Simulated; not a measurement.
Ac65+, configuration [Ar] 3d6.

All-electron calculation, scalar-relativistic Kohn-Sham, exchange-only LDA, spin-polarised, spherical densities, point nucleus; open shells are filled with parallel spins first (spin-orbit coupling, left out, can overturn this in heavy ions). Program: a radial shooting solver on a logarithmic mesh with Libxc functionals.

Energy parts (hartree):
| part | energy |
|---|---|
| total | -21445.2203 |
| kinetic | 25501.5812 |
| electron-nucleus | -49463.8862 |
| Hartree | 2771.4681 |
| exchange | -254.3834 |

Orbitals (lengths in bohr, moments of r in powers of bohr; <r^-3> diverges for s and p1/2; r(max) is where P^2 peaks):
| orbital | occ. | eigenvalue (hartree) | r(max) | <r^2> | <1/r> | <r^-3> |
|---|---|---|---|---|---|---|
| 1s up | 1 | -4104.353 | 0.008609 | 0.0002869 | 116.0 | - |
| 1s down | 1 | -4104.323 | 0.008609 | 0.0002869 | 116.0 | - |
| 2s up | 1 | -893.2061 | 0.05069 | 0.004271 | 27.40 | - |
| 2s down | 1 | -892.3402 | 0.05067 | 0.004266 | 27.42 | - |
| 2p up | 3 | -777.1727 | 0.04292 | 0.003748 | 23.24 | 41680 |
| 2p down | 3 | -776.4279 | 0.04290 | 0.003741 | 23.26 | 41750 |
| 3s up | 1 | -333.3600 | 0.1405 | 0.02564 | 10.53 | - |
| 3s down | 1 | -332.3258 | 0.1406 | 0.02570 | 10.51 | - |
| 3p up | 3 | -300.2540 | 0.1414 | 0.02656 | 9.365 | 11000 |
| 3p down | 3 | -299.2439 | 0.1415 | 0.02663 | 9.346 | 10950 |
| 3d up | 5 | -273.4299 | 0.1140 | 0.02135 | 8.726 | 1280 |
| 3d down | 1 | -272.1937 | 0.1141 | 0.02143 | 8.713 | 1276 |

The highest occupied level is 3d down at -7406.8 eV. For comparison, the ionisation energy in NIST's Atomic Spectra Database is 7430 eV (theoretical). In exact Kohn-Sham theory the highest level is minus the ionisation energy, but local and semilocal functionals leave it too shallow, through self-interaction and a potential that decays too fast; potentials with the right tail come closer. The density falls to 0.001 e/bohr^3 at r = 0.51 bohr. Spin moment in Bohr magnetons: 4. Summed over all electrons, <r^2> = 0.3706 bohr^2, which gives a Langevin (diamagnetic) susceptibility term of -0.294 x 10^-6 cm^3/mol.

Time and hardware: the run behind this took 0.15 s of wall time on one thread (processor not recorded).
